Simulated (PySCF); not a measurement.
## Telling isomers of C9H12 apart by NMR

Computed data (PySCF 2.14): GFN2-xTB geometry, PBE0/pcSseg-1 with gauge-including orbitals. Relativity neglected, no solvent, rapidly exchanging positions averaged, single conformer.

Referencing at the same level of theory: ¹H (σref 31.72), ¹³C (σref 186.93) vs TMS. Where no couplings were computed, multiplicities follow the n + 1 count of equivalent neighbours, and m marks all less simple cases (inequivalent or close neighbours, rings, F or P nearby). Shifts are as computed. Against solution values, carbons near 30 ppm lie about +3 ppm off and those near 130 ppm about +5 ppm. Of 1211 compounds with measured shifts, 218 miss one by over three times the rms of a fit or turn the order of signals round; such compounds aren't used in these exercises.

(1) Tabulate the signals of `C=CCC1=CCC=CC1`, `CCCc1ccccc1`, `C1CC1[C@]12C[C@@H]3[C@H](C1)[C@@H]32` and their relative energies.

(2) What is the quickest way to tell CCCc1ccccc1 from C1CC1[C@]12C[C@@H]3[C@H](C1)[C@@H]32?

(3) What is the quickest way to tell C=CCC1=CCC=CC1 from C1CC1[C@]12C[C@@H]3[C@H](C1)[C@@H]32?

(4) What is the quickest way to tell C=CCC1=CCC=CC1 from CCCc1ccccc1?

Results:

(1) 
| SMILES | carbon types | δC | δH | E rel. (kcal/mol) |
| --- | --- | --- | --- | --- |
| C=CCC1=CCC=CC1 | 1×C 4×CH 4×CH2 | 148.7, 140.3, 131.8, 130.5, 126.7, 122.6, 50.1, 32.2, 32.0 | 5.99 (m, 1H), 5.95 (m, 1H), 5.89 (m, 1H), 5.83 (t, 1H), 5.39 (m, 1H), 5.29 (m, 1H), 2.95 (m, 2H), 2.77 (d, 2H), 2.74 (m, 2H) | 39.4 |
| CCCc1ccccc1 | 1×C 5×CH 2×CH2 1×CH3 | 148.2, 134.8, 133.9, 131.3, 42.0, 30.1, 14.0 | 7.61 (m, 2H), 7.51 (m, 1H), 7.46 (m, 2H), 2.65 (t, 2H), 1.55 (m, 2H), 0.83 (t, 3H) | 0.0 |
| C1CC1[C@]12C[C@@H]3[C@H](C1)[C@@H]32 | 1×C 4×CH 4×CH2 | 54.0, 41.5, 30.4, 16.8, 16.6, 2.9 | 2.36 (m, 1H), 2.30 (m, 2H), 1.82 (m, 2H), 1.57 (m, 2H), 0.68 (m, 1H), 0.35 (m, 2H), 0.19 (m, 2H) | 76.6 |

Energies are electronic energies at PBE0/pcSseg-1 on these geometries, without zero-point or thermal terms, each for the one conformer computed, which needn't be the lowest.

(2) Count the carbon signals: 7 against 6. The first has a substituted aromatic carbon (C) at 148.2 ppm, the second a quaternary sp3 carbon in a ring (C) at 54.0 ppm. In the proton spectra the most deshielded non-exchanging signals are 7.61 (m, 2H) and 2.36 (m, 1H).

(3) Count the carbon signals: 9 against 6. The first has an alkene CH at 148.7 ppm, the second a quaternary sp3 carbon in a ring (C) at 54.0 ppm. In the proton spectra the most deshielded non-exchanging signals are 5.99 (m, 1H) and 2.36 (m, 1H).

(4) Count the carbon signals: 9 against 7. The first has a terminal =CH2 carbon at 122.6 ppm, the second a methyl carbon (CH3) at 14.0 ppm. Their most deshielded carbons lie at 148.7 and 148.2 ppm. In the proton spectra the most deshielded non-exchanging signals are 5.99 (m, 1H) and 7.61 (m, 2H).

Cost: 3 timed runs behind this (PBE0/pcSseg-1 NMR shielding; inputs of 21 atoms) took 37 to 41 s of wall time each, on one thread of Arm Neoverse V1 (where recorded). Some hosts were shared with other jobs, which can slow a run.
